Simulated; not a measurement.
Consider the silylene formation by 1,1-elimination: `C=C[Si](N)(C=C)N(C)C` → `C=CC=C` + `CN(C)[Si]N`.

Calculated with an electronic-structure code (gas phase, PBE0-D4/def2-TZVP geometries, no zero-point term in ΔE). CBS: MP2 limit from def2 TZ/QZ plus the TZ coupled-cluster correction, frozen cores. DFT in def2-TZVPP. B3LYP here is the variant with VWN-RPA as its local correlation; programs differ in this. Each species was taken in one conformer, which may not be the lowest.

`C=C[Si](N)(C=C)N(C)C`:

Cartesian coordinates in Å:
```
C 0.814 1.476 -2.402
C 1.371 1.050 -1.271
Si 0.597 -0.180 -0.097
N 0.934 -1.827 -0.470
C 1.326 0.104 1.600
C 1.496 -0.852 2.512
N -1.115 0.008 -0.193
C -1.732 1.311 -0.123
C -2.000 -1.036 0.269
H -0.191 1.174 -2.685
H 1.328 2.140 -3.092
H 2.384 1.391 -1.051
H 0.709 -2.174 -1.390
H 1.807 -2.214 -0.150
H 1.592 1.122 1.888
H 1.242 -1.888 2.304
H 1.888 -0.648 3.505
H -1.036 2.089 -0.439
H -2.611 1.360 -0.780
H -2.072 1.551 0.895
H -2.896 -1.086 -0.363
H -1.499 -2.004 0.230
H -2.337 -0.866 1.303
```

`C=CC=C`:

```xyz
10

C     1.258   -1.296   -0.344
C     0.689   -0.185    0.123
C    -0.689    0.185   -0.123
C    -1.258    1.296    0.344
H     0.700   -2.001   -0.952
H     2.294   -1.535   -0.136
H     1.274    0.503    0.730
H    -1.275   -0.503   -0.730
H    -0.700    2.001    0.952
H    -2.294    1.535    0.136
```

`CN(C)[Si]N`:

```xyz
13

C    -0.812    0.680   -0.577
N     0.107    0.113    0.376
C     0.298    0.962    1.530
Si    0.995   -1.365    0.320
N     0.584   -1.996   -1.224
H    -0.405    1.587   -1.044
H    -1.055   -0.028   -1.370
H    -1.755    0.957   -0.089
H     0.994    0.492    2.229
H     0.709    1.940    1.247
H    -0.650    1.138    2.056
H     0.028   -1.590   -1.960
H     0.961   -2.890   -1.493
```

```csv
species,B3LYP energy (Eh)
`C=C[Si](N)(C=C)N(C)C`,-636.25251
`C=CC=C`,-156.06020
`CN(C)[Si]N`,-480.15979
```

Question: Work out ΔE.

Answer: ΔE = (-156.06020) + (-480.15979) − (-636.25251) = 0.03252 Eh = +85.4 kJ/mol. CCSD(T)/CBS gives +129.2 kJ/mol.

Largest T1 diagnostic among the species: 0.013.

The D4 term adds +30.5 kJ/mol with B3LYP and +18.3 kJ/mol with PBE0; it sums over pairs of atoms, weighted by their polarisabilities, and B3LYP, whose exchange is more repulsive, gets the larger term. Leaving LDA and LC-ωPBE aside and taking each functional with its dispersion term where it has one, the values, not all of them listed here, spread over 37.4 kJ/mol, from BLYP-D4 to r2SCAN0-D4. LDA lies +31.2 kJ/mol from PBE without D4.

Wall-clock times of runs on species here (10 to 23 atoms): BLYP-D4/def2-TZVPP single point (3 runs), 1.7 to 2.9 s each on 2 to 6 threads, plus one NVIDIA H100 GPU for one of the runs; PBE0-D4/def2-TZVPP single point (3 runs), 2.1 to 4 s each on 2 to 6 threads, plus one NVIDIA H100 GPU for one of the runs; LC-wPBE/def2-TZVPP single point, 3.3 s on 4 threads; PBE0-D4/def2-TZVP relaxation (3 runs), 16 to 54 s each on 2 to 6 threads, plus one NVIDIA H100 GPU for one of the runs; CCSD(T)/def2-TZVPP single point (3 runs), 34 s to 4.5 min each on 2 to 6 threads, plus one NVIDIA H100 GPU for one of the runs; PBE0-D4/def2-TZVP vibrational analysis (2 runs), 2.1 to 3.4 min each on 2 to 4 threads. The processor was Arm Neoverse V1 (where recorded). Some hosts and some GPUs were shared with other jobs. The program was a development build.
